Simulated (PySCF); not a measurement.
Compound: C7H10O2S.
Bonds: C1–C2, C2–C3, C3–C4, C4–C5 (double), C5–C6, C6–C7 (double), C7–S8, S8–O9 (double), S8–O10 (double), C4–S8. Hydrogens: H11, H12, H13 on C1; H14, H15 on C2; H16, H17 on C3; H18 on C5; H19 on C6; H20 on C7.

Structure optimised with GFN2-xTB, isolated species.

(1) List the bond lengths, angles and torsions at this level.

Results:

(1) 
```json
{"bond": "C1–C2", "length (Å)": "1.523"}
{"bond": "C2–C3", "length (Å)": "1.535"}
{"bond": "C3–C4", "length (Å)": "1.476"}
{"bond": "C4=C5", "length (Å)": "1.329"}
{"bond": "C5–C6", "length (Å)": "1.460"}
{"bond": "C6=C7", "length (Å)": "1.325"}
{"bond": "C7–S8", "length (Å)": "1.801"}
{"bond": "S8=O9, S8=O10", "length (Å)": "1.438"}
{"bond": "C4–S8", "length (Å)": "1.816"}
{"bond": "C1–H11, C1–H12, C1–H13", "length (Å)": "1.088"}
{"bond": "C2–H14, C2–H15", "length (Å)": "1.091"}
{"bond": "C3–H16, C3–H17", "length (Å)": "1.094"}
{"bond": "C5–H18", "length (Å)": "1.079"}
{"bond": "C6–H19", "length (Å)": "1.079"}
{"bond": "C7–H20", "length (Å)": "1.070"}
```

Bonds in one row agree within 0.01 Å and their mean is given. A selection of angles:
```json
{"angle": "C1–C2–C3", "degrees": "111.6"}
{"angle": "C2–C3–C4", "degrees": "111.2"}
{"angle": "C3–C4–C5", "degrees": "132.6"}
{"angle": "C3–C4–S8", "degrees": "120.1"}
{"angle": "C5–C4–S8", "degrees": "107.3"}
{"angle": "C4–C5–C6", "degrees": "116.0"}
{"angle": "C5–C6–C7", "degrees": "115.9"}
{"angle": "C6–C7–S8", "degrees": "108.0"}
{"angle": "C7–S8–O9", "degrees": "109.9"}
{"angle": "C7–S8–O10", "degrees": "111.8"}
{"angle": "O9–S8–O10", "degrees": "117.3"}
{"angle": "C4–S8–C7", "degrees": "92.9"}
{"angle": "C4–S8–O9", "degrees": "112.4"}
{"angle": "C4–S8–O10", "degrees": "109.9"}
```

Dihedral angles: C1–C2–C3–C4 -62° (synclinal); C2–C3–C4–C5 123° (anticlinal); C3–C4–C5–C6 178° (antiperiplanar); C4–C5–C6–C7 -2° (synperiplanar); C5–C6–C7–S8 2° (synperiplanar); C6–C7–S8–O9 114° (anticlinal); C3–C4–S8–C7 -178° (antiperiplanar). The mirror-image conformer, all signs reversed, is as good.

S8 (sulfonyl sulfur) has angles from 92.9° to 117.3°. The C–C distances run from 1.325 Å (C6=C7, drawn double) to 1.535 Å (C2–C3, drawn single), a spread of 0.210 Å. Of the pairs four or more bonds apart, O9···H15 is among the closest relative to their van der Waals radii: 2.49 Å, 92 % of the sum of Bondi's values. The 5-membered ring C4–C5–C6–C7–S8 has internal angles of 92.9° to 116.0° (sum 540°, against 540° for a flat polygon); it is planar, 0.01 Å rms from its mean plane, widest ring torsion 2°.

Point group: C1 (no symmetry element, even within 0.4 Å). No frequency check. One conformer, not necessarily the lowest.

All values are computed, not measured.

Cost: the PBE0/pcSseg-1 NMR shielding run behind this (20 atoms in its input) needed 78 s of wall time on one thread (processor not recorded).
